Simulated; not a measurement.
Reactions of C5H11Cl, SMILES `CC(C)C(C)Cl`.

Gas-phase electronic energies from the program, PBE0-D4/def2-TZVP geometries. CBS: MP2 limit from def2 TZ/QZ plus the TZ coupled-cluster correction, frozen cores. This one scheme is used for every species. Triplets are unrestricted, without spin–orbit coupling. For Mg, Se outer-core shells are correlated without core-valence functions, which leaves a few kJ/mol of doubt a bond. Scalar relativity is left out up to krypton. Each species was taken in one conformer, which may not be the lowest.

Problem. Order these by ΔE at CCSD(T)/CBS, lowest first. (Estimate.)
A. `CC(C)C(C)Cl` + `CN[SiH2]Cl` → `CC(C)N(C)[SiH2]Cl` + `CCCl`
B. `CC(C)C(C)Cl` + `FC(F)(F)[SeH]` → `C[Se]C(F)(F)F` + `CCC(C)Cl`
C. `CC(C)C(C)Cl` + `BN[SiH2]F` → `BN(C)[SiH2]F` + `CC(C)CCl`
D. `CC(C)C(C)Cl` → `CC(C)CCl` + `[CH2]` (triplet)
E. `CC(C)C(C)Cl` → `CCCCCCl`
F. `CC(C)C(C)Cl` + `C#CS` → `C#CSC` + `CC(C)CCl`
G. `CC(C)C(C)Cl` + `[OH][MgH]` → `C[O][MgH]` + `CCC(C)Cl`

Solution. B (-6.2 kJ/mol), F (+6.4 kJ/mol), E (+14.5 kJ/mol), A (+29.0 kJ/mol), C (+43.1 kJ/mol), G (+62.4 kJ/mol), D (+444.2 kJ/mol).

Largest T1 diagnostic: 0.013, for `C#CS`.

Wall times of runs on species here: PBE0-D4/def2-TZVP vibrational analysis (12 runs), 1.9 s to 5 min each. They ran on 2 to 4 threads of various AMD EPYC, Arm Neoverse and Intel Xeon processors (where recorded). Some shared hosts; development build.
